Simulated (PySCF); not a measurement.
lead atom (Pb), triplet (core potentials on Pb).

Input for PySCF:
```python
from pyscf import gto, scf, dft

mol = gto.M(
    atom='''
Pb    0.00000000    0.00000000    0.00000000
''',
    basis='def2-sv(p)',
    ecp={'Pb': 'def2-sv(p)'},
    spin=2,
    verbose=4,
)

mf = dft.UKS(mol)
mf.xc = 'b3lyp'
mf.kernel()
```

**Question.** What is the computed number of basis functions (PySCF with B3LYP/def2-SV(P))?

**Answer.** 26

**Question.** What is the computed <S^2> (B3LYP/def2-SV(P))?

**Answer.** 2.002

**Question.** What HOMO energy does B3LYP/def2-SV(P) give?

**Answer.** -4.47 eV

**Question.** Predict the total energy from B3LYP/def2-SV(P).

**Answer.** -192.9013 Eh

These values belong to the state on which the SCF converged, which isn't shown to be the lowest.
